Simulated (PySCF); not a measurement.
Precursor series Ti CH3-H. Gas-phase values, no solvent.

The charge on the central atom (Mulliken) from two functionals at the same geometries (PBE-D3(BJ)/def2-SVP), both in PySCF: PBE-D3(BJ)/def2-TZVP and B3LYP-D3(BJ)/def2-TZVP. B3LYP has the VWN-RPA correlation part, as in Gaussian. 

```json
[
 {"species": "0 of 4 CH3 replaced by H ([Ti(CH3)4])", "PBE-D3(BJ)/def2-TZVP (e)": "1.19"},
 {"species": "1 of 4 CH3 replaced by H ([Ti(CH3)3(H)])", "PBE-D3(BJ)/def2-TZVP (e)": "0.96"},
 {"species": "3 of 4 CH3 replaced by H", "PBE-D3(BJ)/def2-TZVP (e)": "0.65"},
 {"species": "4 of 4 CH3 replaced by H ([Ti(H)4])", "PBE-D3(BJ)/def2-TZVP (e)": "0.55"}
]
```

**Question.** What does B3LYP-D3(BJ)/def2-TZVP give for each?

**Answer.** 
- 0 of 4 CH3 replaced by H ([Ti(CH3)4]): 1.25
- 1 of 4 CH3 replaced by H ([Ti(CH3)3(H)]): 1.03
- 3 of 4 CH3 replaced by H: 0.71
- 4 of 4 CH3 replaced by H ([Ti(H)4]): 0.61
Over these rows, drawn at random from the members with no instability flagged (it was tested for open shells, ions and some series alone), PBE minus B3LYP-D3(BJ): mean -0.06 e, from -0.07 e to -0.06 e.
